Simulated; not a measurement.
## Molecular dynamics of C₅H₇ClO

Input:

```yaml
crystal:
  periodic: [false, false, false]
  atoms:
    - { symbol: C, position_ang: [-0.691542, -0.682684, 2.122761] }
    - { symbol: C, position_ang: [0.124194, -0.982153, 0.828734] }
    - { symbol: C, position_ang: [-0.414484, -0.21243, -0.394666] }
    - { symbol: Cl, position_ang: [-2.117406, -0.787553, -0.872278] }
    - { symbol: C, position_ang: [0.158174, 0.755656, -1.072172] }
    - { symbol: C, position_ang: [0.710521, 1.711058, -1.825425] }
    - { symbol: O, position_ang: [1.508867, 1.503963, -2.979144] }
    - { symbol: H, position_ang: [-1.755509, -0.941082, 1.967191] }
    - { symbol: H, position_ang: [-0.296806, -1.282461, 2.964072] }
    - { symbol: H, position_ang: [-0.622325, 0.388954, 2.386102] }
    - { symbol: H, position_ang: [0.086988, -2.071891, 0.611695] }
    - { symbol: H, position_ang: [1.18722, -0.694821, 0.970422] }
    - { symbol: H, position_ang: [0.626399, 2.7961, -1.599202] }
    - { symbol: H, position_ang: [1.482709, 0.470244, -3.079191] }
basis:
  gaussian: { orbitals: STO-3G }
hamiltonian:
  xc: pbe
  dispersion: d4
md:
  timestep: 0.25
  n_steps: 166
  ensemble: nvt_nose_hoover
  temperature: 300.0
  initial_velocities: maxwell_boltzmann
  seed: 647512
  nose_hoover: { tau: 20.0, chain_length: 5 }
scf:
  lower_state_search: "off"
```

Run as:

```bash
$ dft run input.yaml --threads 1 --pin off --max-ram 2048MiB --backend cpu --events-out ev --progress --plain --runs-dir out
```

It starts from a relaxed structure.

Output, in part (one step line in 6, the closing report, with atoms numbered from 0):

```
md step     0: t =     0.00 fs  T =   300.0 K  F+E_penalty+E_count = -19623.85451810 eV  E_kin = 0.465336 eV  conserved = -19623.38918210 eV  (16 SCF iters)
md step     6: t =     1.50 fs  T =   265.4 K  F+E_penalty+E_count = -19623.80066681 eV  E_kin = 0.411672 eV  conserved = -19623.38904582 eV  (14 SCF iters)
md step    12: t =     3.00 fs  T =   203.9 K  F+E_penalty+E_count = -19623.70455711 eV  E_kin = 0.316225 eV  conserved = -19623.38891040 eV  (15 SCF iters)
md step    18: t =     4.50 fs  T =   160.6 K  F+E_penalty+E_count = -19623.63614776 eV  E_kin = 0.249185 eV  conserved = -19623.38893855 eV  (15 SCF iters)
md step    24: t =     6.00 fs  T =   133.7 K  F+E_penalty+E_count = -19623.59202649 eV  E_kin = 0.207426 eV  conserved = -19623.38890832 eV  (15 SCF iters)
md step    30: t =     7.50 fs  T =   131.4 K  F+E_penalty+E_count = -19623.58496006 eV  E_kin = 0.203769 eV  conserved = -19623.38888942 eV  (15 SCF iters)
md step    36: t =     9.00 fs  T =   154.8 K  F+E_penalty+E_count = -19623.61619371 eV  E_kin = 0.240092 eV  conserved = -19623.38903287 eV  (15 SCF iters)
md step    42: t =    10.50 fs  T =   160.9 K  F+E_penalty+E_count = -19623.61828180 eV  E_kin = 0.249607 eV  conserved = -19623.38904918 eV  (15 SCF iters)
md step    48: t =    12.00 fs  T =   142.1 K  F+E_penalty+E_count = -19623.58048504 eV  E_kin = 0.220405 eV  conserved = -19623.38890713 eV  (15 SCF iters)
md step    54: t =    13.50 fs  T =   136.1 K  F+E_penalty+E_count = -19623.56220774 eV  E_kin = 0.211173 eV  conserved = -19623.38893823 eV  (13 SCF iters)
md step    60: t =    15.00 fs  T =   137.8 K  F+E_penalty+E_count = -19623.55426976 eV  E_kin = 0.213682 eV  conserved = -19623.38897433 eV  (15 SCF iters)
md step    66: t =    16.50 fs  T =   137.1 K  F+E_penalty+E_count = -19623.54142669 eV  E_kin = 0.212589 eV  conserved = -19623.38886579 eV  (15 SCF iters)
md step    72: t =    18.00 fs  T =   162.9 K  F+E_penalty+E_count = -19623.56800807 eV  E_kin = 0.252679 eV  conserved = -19623.38889058 eV  (14 SCF iters)
md step    78: t =    19.50 fs  T =   207.4 K  F+E_penalty+E_count = -19623.61956084 eV  E_kin = 0.321629 eV  conserved = -19623.38901660 eV  (15 SCF iters)
md step    84: t =    21.00 fs  T =   231.9 K  F+E_penalty+E_count = -19623.63735755 eV  E_kin = 0.359740 eV  conserved = -19623.38893352 eV  (14 SCF iters)
md step    90: t =    22.50 fs  T =   251.4 K  F+E_penalty+E_count = -19623.64724711 eV  E_kin = 0.389944 eV  conserved = -19623.38892070 eV  (15 SCF iters)
md step    96: t =    24.00 fs  T =   264.7 K  F+E_penalty+E_count = -19623.64864920 eV  E_kin = 0.410634 eV  conserved = -19623.38904208 eV  (15 SCF iters)
md step   102: t =    25.50 fs  T =   235.9 K  F+E_penalty+E_count = -19623.58758555 eV  E_kin = 0.365985 eV  conserved = -19623.38890918 eV  (15 SCF iters)
md step   108: t =    27.00 fs  T =   203.0 K  F+E_penalty+E_count = -19623.52421019 eV  E_kin = 0.314899 eV  conserved = -19623.38870987 eV  (15 SCF iters)
md step   114: t =    28.50 fs  T =   226.1 K  F+E_penalty+E_count = -19623.54969708 eV  E_kin = 0.350745 eV  conserved = -19623.38883944 eV  (15 SCF iters)
md step   120: t =    30.00 fs  T =   270.1 K  F+E_penalty+E_count = -19623.60696300 eV  E_kin = 0.418913 eV  conserved = -19623.38898293 eV  (15 SCF iters)
md step   126: t =    31.50 fs  T =   287.5 K  F+E_penalty+E_count = -19623.62317065 eV  E_kin = 0.445911 eV  conserved = -19623.38891754 eV  (14 SCF iters)
md step   132: t =    33.00 fs  T =   285.7 K  F+E_penalty+E_count = -19623.61104907 eV  E_kin = 0.443205 eV  conserved = -19623.38898093 eV  (15 SCF iters)
md step   138: t =    34.50 fs  T =   247.9 K  F+E_penalty+E_count = -19623.54437771 eV  E_kin = 0.384504 eV  conserved = -19623.38895051 eV  (15 SCF iters)
md step   144: t =    36.00 fs  T =   186.1 K  F+E_penalty+E_count = -19623.44212086 eV  E_kin = 0.288736 eV  conserved = -19623.38872814 eV  (15 SCF iters)
md step   150: t =    37.50 fs  T =   167.1 K  F+E_penalty+E_count = -19623.40699248 eV  E_kin = 0.259164 eV  conserved = -19623.38873316 eV  (14 SCF iters)
md step   156: t =    39.00 fs  T =   189.9 K  F+E_penalty+E_count = -19623.43589898 eV  E_kin = 0.294507 eV  conserved = -19623.38894868 eV  (15 SCF iters)
md step   162: t =    40.50 fs  T =   191.9 K  F+E_penalty+E_count = -19623.43089392 eV  E_kin = 0.297586 eV  conserved = -19623.38889322 eV  (15 SCF iters)
md step   166: t =    41.50 fs  T =   183.6 K  F+E_penalty+E_count = -19623.41232284 eV  E_kin = 0.284709 eV  conserved = -19623.38880347 eV  (15 SCF iters)
Total energy: -19623.41235184 eV, -721.1471027037 hartree
Atom 0 at    -0.685042    -0.693149     2.092430 Å, force     0.541694     1.712158    -0.128081 eV/Å
Atom 1 at     0.160217    -0.951415     0.799607 Å, force    -0.339933     1.228102    -1.525183 eV/Å
Atom 2 at    -0.429440    -0.202947    -0.497145 Å, force    -0.398256    -1.042406     1.201635 eV/Å
Atom 3 at    -2.201012    -0.819007    -0.779988 Å, force     0.619889     0.305469    -0.243444 eV/Å
Atom 4 at     0.173583     0.669139    -1.274031 Å, force    -0.676587     1.359645     0.727807 eV/Å
Atom 5 at     0.710557     1.776640    -1.845806 Å, force     0.283524    -2.051611     0.050457 eV/Å
Atom 6 at     1.656829     1.554368    -2.890547 Å, force    -0.081657     0.680855    -0.211604 eV/Å
Atom 7 at    -1.584411    -1.288806     2.078778 Å, force    -0.927713    -0.662501    -0.272186 eV/Å
Atom 8 at    -0.149662    -0.952982     3.016392 Å, force     0.454271    -0.085538     0.085434 eV/Å
Atom 9 at    -1.011473     0.383894     2.175343 Å, force     0.412711    -0.727706    -0.123299 eV/Å
Atom 10 at     0.145743    -2.027366     0.583547 Å, force     0.125605    -0.556371    -0.120500 eV/Å
Atom 11 at     1.219892    -0.600883     0.777449 Å, force    -0.187216    -0.126772     0.853962 eV/Å
Atom 12 at     0.581239     2.835041    -1.518441 Å, force     0.054369    -0.223390    -0.206499 eV/Å
Atom 13 at     1.586680     0.517192    -2.966203 Å, force     0.119299     0.190065    -0.088499 eV/Å
Dipole moment:     0.528437     0.065624     0.067908 e Å
```

The run went to its last step. The conserved energy stayed within 0.036 meV per atom of its start (net change 0.027 meV per atom), so the integration is sound. The mean temperature of the second half is 23 % below the set value. A run of 0.042 ps of so small a system gives no equilibrium averages. Limits of this set-up: minimal basis.

The same pairs are bonded in the first frame and the last. Pairs count as bonded within 1.25 times the sum of covalent radii (0.12 Å more for H–H).

Last frame:

```xyz
14
Properties=species:S:1:pos:R:3
C -0.685 -0.693 2.092
C 0.160 -0.951 0.800
C -0.429 -0.203 -0.497
Cl -2.201 -0.819 -0.780
C 0.174 0.669 -1.274
C 0.711 1.777 -1.846
O 1.657 1.554 -2.890
H -1.584 -1.289 2.079
H -0.150 -0.953 3.016
H -1.012 0.384 2.175
H 0.146 -2.027 0.584
H 1.220 -0.601 0.777
H 0.581 2.835 -1.518
H 1.587 0.517 -2.966
```

Run time: 5.7 min on 1 CPU thread of a shared host.
